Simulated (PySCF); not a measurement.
# Po+: excitation energy

Po+ [Xe] 4f14 5d10 6s2 6p3 (4S) → Po+ [Xe] 4f14 5d10 6s1 6p3 7s1 (6S), as a difference of total energies. All numbers are calculated (PySCF 2.14, scalar relativity through the core potential, in aug-cc-pwCVDZ-PP with ECP60MDF). Correlated levels: valence: 5s2 5p6 5d10 frozen; valence and next inner shell: nothing frozen outside the core potential. The calculations carry no spin-orbit coupling.

```
                                method  excitation energy (cm⁻¹)
                                   UHF                    136220
                                   LDA                    158040
                                   PBE                    154990
                                  PBE0                    152760
                                r2SCAN                    153460
                                 HSE06                    152940
                               wB97M-V                    151120
                               r2SCANh                    152720
                                 B3LYP                    156040
                         MP2 (valence)                    141560
                     SCS-MP2 (valence)                    144080
    MP2 (valence and next inner shell)                    150820
SCS-MP2 (valence and next inner shell)                    151530
```

Spin-orbit coupling is strong in these open shells (close to jj coupling). The scalar numbers leave it out and a first-order estimate fails, so it can dominate the gap to the real levels.

The promoted electron is Rydberg-like, and one or two diffuse shells describe it only roughly, which tends to raise the upper state.
